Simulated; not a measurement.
Species: the nickel ion Ni9+. Configuration: [Ar] 3d0.5 4f0.5 (fractional occupations, a model configuration).

Calculated with a radial shooting solver on a logarithmic mesh with Libxc functionals: non-relativistic Kohn-Sham, PBE, spin-polarised, spherical densities, point nucleus; open shells are filled with parallel spins first.

Energy parts (Ry):
| part | energy |
|---|---|
| total | -2952.81342 |
| kinetic | 2951.27244 |
| electron-nucleus | -6714.48271 |
| Hartree | 920.68155 |
| exchange-correlation | -110.28469 |

Orbitals (lengths in bohr, moments of r in powers of bohr; <r^-3> diverges for s and p1/2; r(90%) holds 90 % of the orbital's charge):
orbital	occ.	eigenvalue (Ry)	r(90%)	<r^-3>	<r^4>
1s up	1	-614.4523	0.0977	-	0.00004146
1s down	1	-614.4528	0.0977	-	0.00004146
2s up	1	-88.69382	0.383	-	0.009006
2s down	1	-88.65058	0.382	-	0.008992
2p up	3	-79.69955	0.353	598.1	0.006558
2p down	3	-79.66780	0.353	598.6	0.006544
3s up	1	-23.37270	1.00	-	0.4271
3s down	1	-23.28317	1.00	-	0.4267
3p up	3	-20.52304	1.02	100.0	0.4623
3p down	3	-20.43246	1.02	99.94	0.4618
3d up	0.5	-15.88038	1.03	13.03	0.4752
3d down	0	-15.78494	1.03	13.04	0.4743
4s up	0	-9.75171	2.10	-	8.504
4s down	0	-9.62548	2.09	-	8.285
4p up	0	-8.78672	2.21	25.96	10.27
4p down	0	-8.65280	2.19	26.43	9.956
4f up	0.5	-6.00877	2.45	0.5669	14.81

The highest occupied level is 4f up at -81.754 eV. The configuration is held as typed, so some empty levels lie below it. Spin moment in Bohr magnetons: 1. Summed over all electrons, <r^2> = 6.608 bohr^2, which gives a Langevin (diamagnetic) susceptibility term of -5.23 x 10^-6 cm^3/mol. The electron density at the nucleus is 1.499e+04 e/bohr^3. The spin density at the nucleus is -0.4146 e/bohr^3 (1s -0.0048, 2s -0.5031, 3s 0.0933), a Fermi contact field of -21.7 T.

The run behind this needed 0.12 s (wall time) on one thread (processor not recorded).
